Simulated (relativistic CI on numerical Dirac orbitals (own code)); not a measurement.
## Fl XLVII: sensitivity of the levels to the model

Base calculation: Dirac-Coulomb-Breit CI, KLI orbitals optimised for each configuration, model QED, unscaled Slater integrals.

Configuration list (outside the closed core [Kr] 4d10): 4f14 5s2 5p6, 4f14 5s2 5p5 5d, 4f14 5s2 5p5 5f, 4f14 5s 5p6 5d, 4f14 5s2 5p5 5g, 4f14 5s 5p6 5f, 4f14 5s2 5p5 6s, 4f14 5s 5p6 5g, 4f14 5s2 5p5 6p, 4f14 5s2 5p5 6d, 4f14 5s 5p6 6s, 4f13 5s2 5p6 5d, 4f14 5s2 5p5 6f, 4f14 5s 5p6 6p, 4f14 5p6 5d 5f, 4f14 5p6 5d2, 4f14 5p5 5d3, 4f14 5p5 5d2 5f, 4f14 5p5 5d2 5g, 4f14 5p5 5d2 6s, 4f14 5p6 5f2, 4f14 5p5 5d 5f2, 4f14 5p5 5f3, 4f14 5p5 5f2 5g, 4f14 5p5 5f2 6s, 4f14 5p6 5g2, 4f14 5p5 5d 5g2, 4f14 5p5 5f 5g2, 4f14 5p5 5g3, 4f14 5p5 5g2 6s. Double excitations out of closed p, d and f shells are left out; levels of such configurations are missing from the list, as are those of other unlisted configurations, and high levels can miss mixing partners. These lack a partner that the ground configuration has and come out too high: 4f14 5s2 5p5 6p, 4f14 5s2 5p5 6d, 4f13 5s2 5p6 5d, 4f14 5s2 5p5 6f.

The lowest level and the first level of each name with at least 55 % of one term (blank where a level has no safe partner in the second run):

| Level | Base (eV) | Shift (eV) |
| --- | --- | --- |
| 4f14 5s2 5p6 1S_0 | 0.000 | 0.000 |
| 4f14 5s2 5p5 5d 3P°_0 | 167.858 | +0.198 |
| 4f14 5s2 5p5 5d 3P°_1 | 173.332 | +0.198 |
| 4f14 5s2 5p5 5d 3F°_4 | 218.826 | +0.198 |
| 4f14 5s2 5p5 5d 3D°_3 | 226.010 | +0.198 |
| 4f14 5s2 5p5 5d 1P°_1 | 243.412 | +0.198 |
| 4f14 5s2 5p5 5f 3D_1 | 440.395 | +0.343 |
| 4f14 5s2 5p5 5f 3D_2 | 445.594 | +0.343 |
| 4f14 5s2 5p5 5f 3G_4 | 446.200 | +0.344 |
| 4f14 5s2 5p5 5f 3G_5 | 456.783 | +0.344 |
| 4f14 5s2 5p5 5f 3F_4 | 463.032 | +0.343 |
| 4f14 5s2 5p5 5f 1D_2 | 466.231 | +0.343 |
| 4f14 5s2 5p5 5d 3F°_2 | 467.810 | +0.200 |
| 4f14 5s2 5p5 6s 3P°_2 | 548.652 | +1.323 |

At this charge energies of transitions that change n are usually good to better than 1 %, and those within a shell (Δn = 0) to a few per cent.

(1) One thing was changed in a second run, which moved the levels as shown. Which?
A. configuration mixing switched off
B. Breit term removed
C. QED terms removed
D. P86 correlation estimate

Answers

(1) D. P86 correlation estimate. A correlation estimate moves all levels of a configuration together before mixing; mixed levels move by a weighted share.

LS names give the leading component of a level, which can be under half, so a name can repeat, a term be missing and a line seem to break the LS rules.

Two timed runs behind this took 5.8 s of wall time each, on one thread of AMD EPYC 9R45 (Zen 5). The hosts were shared with other jobs.
